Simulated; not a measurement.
All-electron atom: the californium ion Cf2+ in [Rn] 5f9 6f1 (not the ground configuration).

All-electron calculation, Dirac Kohn-Sham, LDA (Slater exchange, Perdew-Wang correlation), spin-unpolarised, spherical densities, finite nucleus; open shells are shared between the two j in proportion to 2j + 1; Fermi nuclear charge, rms radius 5.84 fm (estimated from 0.836 A^(1/3) + 0.57 fm). Program: a radial shooting solver on a logarithmic mesh with Libxc functionals.

Energy parts (eV):
| part | energy |
|---|---|
| total | -899556.65 |
| kinetic | 1141349.20 |
| electron-nucleus | -2357096.43 |
| Hartree | 330399.65 |
| exchange-correlation | -14209.07 |

Orbitals (lengths in bohr, moments of r in powers of bohr):
orbital,occ.,eigenvalue (eV),<1/r>
1s1/2,2,-135034.5,137.6
2s1/2,2,-25866.61,35.34
2p1/2,2,-25041.26,35.39
2p3/2,4,-19780.99,24.52
3s1/2,2,-6676.964,12.76
3p1/2,2,-6290.754,12.69
3p3/2,4,-5058.895,9.804
3d3/2,4,-4444.483,9.712
3d5/2,6,-4203.939,9.170
4s1/2,2,-1778.691,5.479
4p1/2,2,-1599.523,5.377
4p3/2,4,-1267.962,4.383
4d3/2,4,-982.6611,4.212
4d5/2,6,-923.1303,4.021
4f5/2,6,-546.8787,3.778
4f7/2,8,-530.5580,3.706
5s1/2,2,-424.2174,2.483
5p1/2,2,-350.8315,2.374
5p3/2,4,-265.9294,1.994
5d3/2,4,-157.9816,1.776
5d5/2,6,-145.3356,1.699
5f5/2,3.85714,-28.5886,1.194
5f7/2,5.14286,-26.8451,1.160
6s1/2,2,-79.2280,1.044
6p1/2,2,-57.1313,0.9316
6p3/2,4,-43.2010,0.7728
6f5/2,0.428571,-6.2713,0.2077
6f7/2,0.571429,-6.2373,0.2065

The highest occupied level is 6f7/2 at -6.237 eV. The density falls to 0.001 e/bohr^3 at r = 3.98 bohr.

Run time: the run behind this took 0.28 s (wall time) on one thread (processor not recorded).
